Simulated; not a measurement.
Basis sets compared for BCl2Ph (C₆H₅BCl₂). Total charge 0; singlet. Geometry PBE-D4/def2-SVP. The program on 2 threads of AMD EPYC 7R13 on a shared host and a share (18 GiB) of an NVIDIA H100 80GB HBM3; times are rough, and most runs start from earlier orbitals.

Cartesian coordinates in Å:
```
B 1.099 -1.728 -1.229
Cl 0.826 -3.437 -0.864
Cl 2.220 -1.356 -2.544
C 0.385 -0.605 -0.430
C -0.512 -0.915 0.623
C -1.157 0.097 1.345
C -0.918 1.445 1.027
C -0.034 1.776 -0.013
C 0.610 0.762 -0.732
H -0.699 -1.971 0.872
H -1.850 -0.163 2.159
H -1.425 2.242 1.594
H 0.154 2.832 -0.262
H 1.303 1.022 -1.547
```

Binding counts from free atoms (B doublet, Cl doublet, C triplet, H doublet) in the same basis, without a counterpoise term.

```json
{"level": "PBE-D4/def2-SVP", "functions": "159", "energy (Eh)": "-1175.8284", "HOMO (eV)": "-6.59", "LUMO (eV)": "-2.77", "binding per atom (eV)": "5.16", "wall time": "3.2 s"}
{"level": "PBE-D4/def2-TZVP (with forces)", "functions": "321", "energy (Eh)": "-1176.4111", "HOMO (eV)": "-6.69", "LUMO (eV)": "-2.96", "binding per atom (eV)": "5.07", "wall time": "3.6 s"}
{"level": "PBE0-D4/def2-SVP", "functions": "159", "energy (Eh)": "-1175.9330", "HOMO (eV)": "-7.63", "LUMO (eV)": "-2.02", "binding per atom (eV)": "5.06", "wall time": "4.7 s"}
{"level": "PBE0-D4/def2-TZVP", "functions": "321", "energy (Eh)": "-1176.5092", "HOMO (eV)": "-7.67", "LUMO (eV)": "-2.16", "binding per atom (eV)": "4.97", "wall time": "5.5 s"}
{"level": "ωB97M-V/def2-TZVP", "functions": "321", "energy (Eh)": "-1176.9661", "HOMO (eV)": "-9.74", "LUMO (eV)": "-0.21", "binding per atom (eV)": "4.89", "wall time": "9 s"}
```

Question: Estimate the rows for PBE-D4/def2-TZVPD, PBE0-D4/def2-TZVPD, ωB97M-V/def2-TZVPD.

Answer: 
```
             level  functions  energy (Eh)  HOMO (eV)  LUMO (eV)  binding per atom (eV)  wall time
 PBE-D4/def2-TZVPD        396   -1176.4131      -6.72      -3.02                   5.07        7 s
PBE0-D4/def2-TZVPD        396   -1176.5107      -7.69      -2.22                   4.97      5.5 s
ωB97M-V/def2-TZVPD        396   -1176.9676      -9.76      -0.29                   4.89       15 s
```
